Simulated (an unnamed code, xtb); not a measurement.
One start, two levels: C4H12Si (intended: SMILES CCC[SiH2]C), every atom displaced at random, sigma 0.30 A.

```xyz
17

C     -0.6960    -1.5396     1.4754
C     -0.0784    -0.5785     1.1462
C     -0.3001    -0.5056    -0.7431
Si     0.7049     0.7068    -1.2406
C      0.3038     2.4158    -0.7695
H     -1.0465    -2.8856     1.6044
H     -0.7181    -1.9179     2.7309
H     -2.0510    -1.6981     1.0552
H      1.6794    -0.9754     1.7139
H     -0.5664     0.2198     1.0827
H     -1.0869    -0.5335    -1.3876
H      0.5494    -2.0943    -0.5164
H      1.2318     0.3060    -2.2127
H      2.2309     0.8571    -0.9283
H     -0.7926     2.4714    -1.8104
H      0.6051     3.2792    -1.6865
H      0.0307     2.4723     0.4863
```
Charge 0, spin multiplicity 1.

With GFN2-xTB in xtb the first stationary point (minimum) lies 494.2 kcal/mol below the start; the intended bonds are there; point group C1.

Question: What does PBE0/def2-TZVP, restricted (unnamed code) give from the same start?

Answer: The same connectivity: the first stationary point (minimum) lies 514.6 kcal/mol below the start; the intended bonds are there; point group C1.
Distances (Å): C1–C2 1.521, C1–H6 1.094, C1–H7 1.093, C1–H8 1.094, C2–C3 1.527, C2–H9 1.096, C2–H10 1.096, C3–Si4 1.880, C3–H11 1.097, C3–H12 1.097, Si4–C5 1.874, Si4–H13 1.492, Si4–H14 1.493, C5–H15 1.093 (the first ones only); angles (°): C2–C1–H6 111.0, C2–C1–H7 111.6, C2–C1–H8 111.0, H6–C1–H7 107.8, H6–C1–H8 107.5, H7–C1–H8 107.8, C1–C2–C3 113.1, C1–C2–H9 109.3, C1–C2–H10 109.2, C3–C2–H9 109.5, C3–C2–H10 109.7, H9–C2–H10 105.8, C2–C3–Si4 114.8, C2–C3–H11 110.0 (the first ones only).  Bonds are judged by distance (1.2 times the sum of covalent radii, 1.32 for bridging hydrogen, 1.5 where pieces are held stiffly; atoms across a flat four-ring of two O, N, S or halogen bridges, and doubly bridged s-block atoms, are not joined).
